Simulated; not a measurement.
`C[SiH2]BO[SiH3]` + `FBS` → `C[SiH2]B(F)S` + `BO[SiH3]`  (formal exchange of groups at the Si–B bond)

Program: an electronic-structure code. Geometries: PBE0-D4/def2-TZVP. ΔE: electronic, gas phase. CCSD(T)/CBS adds triple-zeta CCSD(T) − MP2 to the extrapolated MP2 energy (def2 sets, frozen cores). This one scheme is used for every species. DFT in def2-TZVPP. One conformer a species, not always the lowest.

`C[SiH2]BO[SiH3]`:

Cartesian coordinates in Å:
```
C 2.744 0.127 0.639
Si 0.965 0.236 1.239
B -0.360 0.264 -0.301
O -1.553 -0.360 -0.191
Si -2.841 -0.487 -1.231
H 2.922 -0.814 0.113
H 3.444 0.184 1.475
H 2.968 0.945 -0.049
H 0.790 1.514 1.997
H 0.679 -0.875 2.193
H -0.118 0.855 -1.330
H -2.547 0.239 -2.493
H -3.067 -1.926 -1.500
H -4.027 0.097 -0.561
```

`FBS`:

```xyz
5

F     0.870    0.895    1.279
B     0.381    0.057    0.381
S    -1.013    0.605   -0.607
H     0.873   -1.023    0.255
H    -1.111   -0.534   -1.308
```

`C[SiH2]B(F)S`:

```xyz
11

C     0.143   -1.473   -0.317
Si   -0.750   -0.113    0.617
B     0.012    1.728    0.221
F    -0.507    2.806    0.802
S     1.391    2.042   -0.899
H     0.065   -1.325   -1.398
H    -0.289   -2.448   -0.085
H     1.202   -1.506   -0.049
H    -0.657   -0.357    2.085
H    -2.197   -0.113    0.259
H     1.588    0.759   -1.237
```

`BO[SiH3]`:

Cartesian coordinates in Å:
```
B -0.497 -1.481 0.067
O 0.289 -0.473 0.491
Si 0.432 1.108 0.013
H -1.281 -1.297 -0.829
H -0.387 -2.546 0.605
H -0.513 1.394 -1.097
H 1.829 1.326 -0.430
H 0.130 1.968 1.181
```

Is it downhill or uphill in electronic energy at CCSD(T)/CBS, and by how much? (Estimate.)

The calculation gave: Downhill: ΔE = -7.0 kJ/mol.

What do these levels give: r2SCAN-D4, PBE0-D4, ωB97M-V, PBE0, HF/def2-TZVPP, MP2/def2-TZVPP, SCS-MP2/def2-TZVPP, CCSD/def2-TZVPP, HF/def2-QZVPP, MP2/def2-QZVPP, HF/CBS(def2), MP2/CBS(def2)? (An estimate is asked.)

The program gave: r2SCAN-D4 -7.2, PBE0-D4 -6.2, ωB97M-V -7.1, PBE0 -4.4, HF/def2-TZVPP -1.6, MP2/def2-TZVPP -7.5, SCS-MP2/def2-TZVPP -6.0, CCSD/def2-TZVPP -4.4, HF/def2-QZVPP -1.5, MP2/def2-QZVPP -8.3, HF/CBS(def2) -1.5, MP2/CBS(def2) -9.0 kJ/mol.

Largest T1 diagnostic among the species: 0.014.

The D4 term adds −3.5 kJ/mol with B3LYP and −1.8 kJ/mol with PBE0; it sums over pairs of atoms, weighted by their polarisabilities, and B3LYP, whose exchange is more repulsive, gets the larger term. In def2-TZVPP, CCSD(T) changes the Hartree–Fock value by −4.0 kJ/mol (the triples alone add −1.2 kJ/mol) and MP2 changes it by −6.0 kJ/mol.

B3LYP here is the variant with VWN-RPA as its local correlation; programs differ in this.

Wall times of runs on species here (5 to 14 atoms): PBE0-D4/def2-TZVPP single point (4 runs), 0.65 to 3.3 s each on 2 to 4 threads; B97M-V/def2-TZVPP single point (3 runs), 1.7 to 9.5 s each on 2 to 4 threads; wB97M-V/def2-TZVPP single point (4 runs), 2.2 to 13 s each on 2 to 4 threads; PBE0-D4/def2-TZVP relaxation (4 runs), 3.8 to 38 s each on 2 to 4 threads; PBE0-D4/def2-TZVP vibrational analysis (3 runs), 15 s to 2.4 min each on 2 to 4 threads; CCSD(T)/def2-QZVPP single point, 3.1 min on 2 threads. They ran on various AMD EPYC and Arm Neoverse processors (where recorded). Some hosts were shared, and the program was a development build.
